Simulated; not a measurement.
A geometry optimisation was started from the structure below. [InH4]−, start shape: square planar.

```xyz
5

In     0.0000     0.0000     0.0000
H      1.6825     0.0000     0.0000
H      0.0000     1.6825     0.0000
H     -1.6825     0.0000     0.0000
H      0.0000    -1.6825     0.0000
```
Charge -1, spin multiplicity 1.

Q: Does this structure survive relaxation with PBE/def2-TZVPD with def2 ECPs, restricted as run, and what comes out?

A: After 4 energy evaluations the energy has fallen by 88.4 kJ/mol and the intended bonds are there, in a shape that is square planar. The end point (D4h): first-order saddle, 1173i cm⁻¹. The lowest imaginary mode moves mainly H2, H3, H4, H5. The symmetry of the start probably held the run here.
Displaced along the imaginary mode, the structure relaxes by a further 213.6 kJ/mol and now the bonds are those of the previous point, in a shape that is tetrahedral (now against before: H–In 1.80 against 1.90 Å; sorted bond angles differing by up to 71°). The end point (Td): minimum.

Final geometry:
```xyz
5

In     0.0000     0.0000     0.0000
H      1.4659     0.0000     1.0367
H      0.0000     1.4659    -1.0367
H     -1.4659     0.0000     1.0367
H      0.0000    -1.4659    -1.0367
```

Bonds are judged by distance (1.2 times the sum of covalent radii, 1.32 for bridging hydrogen, 1.5 where pieces are held stiffly; atoms across a flat four-ring of two O, N, S or halogen bridges, and doubly bridged s-block atoms, are not joined).
